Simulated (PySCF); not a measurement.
One of the candidates below gave these computed data.

All candidates are C2H8O3Si2.

* 1H NMR: chemical shifts (computed TMS as zero) by class: 4.89 (2 H), 2.13 (2 H), 0.91 (2 H), 0.75 (2 H) ppm [GIAO PBE0/pcSseg-1]
* UV, strongest line: among the 8 lowest singlet transitions: S8 at 7.95 eV (156 nm, f = 0.040) [TDDFT B3LYP/def2-SVPD]
* Rotational structure: rotational constants A, B, C: 3.143, 1.372, 1.146 GHz [GFN2-xTB]
* 13C NMR: chemical shifts (computed TMS as zero) by class: 10.8 (2 C) ppm [GIAO PBE0/pcSseg-1]
* Polarisability: 77.8 au [B3LYP/def2-SVPD]
* UV, first state: lowest singlet excitation: 6.85 eV (181 nm, f = 0.002) [TDDFT B3LYP/def2-SVPD]

Electronic properties: PySCF, gas phase, density fitting. Levels stand in brackets. Geometry: GFN2-xTB, one conformer, isolated molecule. NMR values are class means; diastereotopic atoms form classes of their own.

**Question.** Which candidate is it?
A. `O=C([SiH3])OCO[SiH3]`
B. `O[Si@@H]1CC[Si@H](O)O1`
C. `C=CO[Si@H](O)O[SiH3]`
D. `CC(=O)O[SiH2]O[SiH3]`

**Answer.** B. It is `O[Si@@H]1CC[Si@H](O)O1`. Numbering: `[OH:1][Si@@H:2]1[CH2:3][CH2:4][Si@H:5]([OH:6])[O:7]1`. Its formula, C2H8O3Si2, gives 1 degree of unsaturation: 1 ring and 0 π bonds in the structure found. 2 carbons fall into 1 class: ring sp3 carbon bound to silicon [C3/C4] (10.8 ppm, 2 C, up to 2.1 ppm apart in this geometry). Hydrogen classes from least to most shielded: 2 H on 2 oxygen-bound silicons, Si2/Si5 (4.89 ppm), 2 H on 2 silanol oxygens, O1/O6 (2.13 ppm), 2 H on 2 like atoms (sp3 carbon bound to silicon), C3/C4 (0.91 ppm), 2 H on 2 like atoms (sp3 carbon bound to silicon), C3/C4 (0.75 ppm). The optimised geometry has point group C1 and is an asymmetric top.

The others, at the same levels:
- `CC(=O)O[SiH2]O[SiH3]` fails: it has 2 carbon classes against 1; its computed 13C shifts are 176.5 (1 C), 24.4 (1 C) ppm, 1H shifts are 5.20 (3 H), 5.17 (2 H), 2.14 (3 H) ppm and rotational constant A is 5.889 GHz (against 3.143 GHz).
- `C=CO[Si@H](O)O[SiH3]` fails: it has 2 carbon classes against 1; its computed 13C shifts are 153.6 (1 C), 98.3 (1 C) ppm, 1H shifts are 6.49 (1 H), 5.16 (3 H), 4.71 (1 H), 4.63 (1 H), 4.51 (1 H), 2.29 (1 H) ppm and lowest singlet excitation is 5.97 eV (208 nm, f = 0.013) (against 6.85 eV).
- `O=C([SiH3])OCO[SiH3]` fails: it has 2 carbon classes against 1; its computed 13C shifts are 192.8 (1 C), 85.0 (1 C) ppm, 1H shifts are 5.67 (2 H), 4.83 (3 H), 4.16 (3 H) ppm and lowest singlet excitation is 4.98 eV (249 nm, f = 0.003) (against 6.85 eV).

Each candidate is one conformer, not necessarily the lowest. Dipoles, sizes and rotational constants follow the conformer. The torsions of the flexible species, by atom-mapped SMILES:
- `[CH3:1][C:2](=[O:3])[O:4][SiH2:5][O:6][SiH3:7]`: C1–C2–O4–Si5 180°, C2–O4–Si5–O6 180°, O4–Si5–O6–Si7 180°
- `[CH2:1]=[CH:2][O:3][Si@H:4]([OH:5])[O:6][SiH3:7]`: C1–C2–O3–Si4 1°, C2–O3–Si4–O5 -58°, O3–Si4–O6–Si7 29°, H–O5–Si4–O3 -161°
- `[O:1]=[C:2]([SiH3:3])[O:4][CH2:5][O:6][SiH3:7]`: O1–C2–O4–C5 -1°, C2–O4–C5–O6 -78°, O4–C5–O6–Si7 71°

The conformers of `O[Si@@H]1CC[Si@H](O)O1` aren't listed.

Wall times with 15 atoms in the input: PBE0/pcSseg-1 NMR shielding (4 runs), 23 to 52 s each; TDDFT PBE0/def2-SVPD, 51 s; TDDFT B3LYP/def2-SVPD (3 runs), 42 to 74 s each. They ran on one thread of various Arm Neoverse and Intel Xeon processors. This isn't a like-for-like benchmark. The hosts were shared with other jobs.
